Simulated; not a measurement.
**Which is lower?**

The two ends of one reaction step of C2H7BO, closed shell (PBE0-D4/def2-TZVP).

A:

B1  (-0.979, -0.349, 0.331)
O2  (0.093, -1.115, 0.624)
C3  (1.412, -0.759, 0.261)
C4  (-0.929, 1.010, -0.446)
H5  (-1.357, 0.854, -1.445)
H6  (-2.026, -0.808, 0.704)
H7  (1.734, 0.149, 0.778)
H8  (1.501, -0.602, -0.818)
H9  (2.068, -1.580, 0.552)
H10  (0.062, 1.450, -0.576)
H11  (-1.579, 1.748, 0.034)
(Å)

B:

```csv
atom,x (Å),y (Å),z (Å)
B1,-0.9545,0.2071,0.3794
O2,0.0951,-0.7513,-0.3197
C3,1.3878,-0.8548,0.3067
C4,-1.4067,1.2619,-0.4482
H5,0.1735,-0.4215,-1.2254
H6,-1.1261,-0.1919,1.4906
H7,1.2033,-1.2119,1.3164
H8,1.8640,0.1259,0.3390
H9,1.9871,-1.5758,-0.2480
H10,-1.0663,1.4389,-1.4699
H11,-2.1571,1.9733,-0.1210
```

Basis: def2-TZVPP; cores frozen in the correlated methods. B3LYP uses VWN-RPA correlation.

**Question.** Which structure is lower at CCSD(T), and by how much? (An estimate is asked for; the value comes from the calculation.)

**Answer.** By the calculation: A, by 252.2 kJ/mol (electronic energy, against the other). By their contacts, A is C₂H₇BO ([CH3][BH][O][CH3]) and B is C₂H₇BO ([CH2][BH][OH][CH3]).

All methods give the same order:

```csv
method,E(B) − E(A) (kJ/mol)
SPW92,243.1
PBE-D4,249.2
BLYP-D4,250.2
r2SCAN-D4,256.5
B97M-V,259.2
PBE0-D4,257.7
B3LYP-D4,257.0
r2SCAN0-D4,261.4
BHLYP-D4,266.7
CAM-B3LYP-D4,260.9
wB97X-V,264.0
wB97M-V,254.6
B2PLYP,257.1
PBE-QIDH,261.8
RPA on PBE,251.3
HF,279.6
MP2,254.7
CCSD,257.3
CCSD(T),252.2
```

No T1 diagnostic of these runs exceeds 0.013.

Labels in which every atom is bracketed show which atoms are joined, not bond orders.

For scale, one of the runs: CCSD(T)/def2-TZVPP, 222 basis functions, launched by `dft run in.yaml --threads 4 --pin off --events-out ev --progress --plain --max-ram 9574MiB`. Hardware: 4 CPU threads of an Arm Neoverse V1, shared host. Wall time 61 s; peak host memory 3.7 GiB.
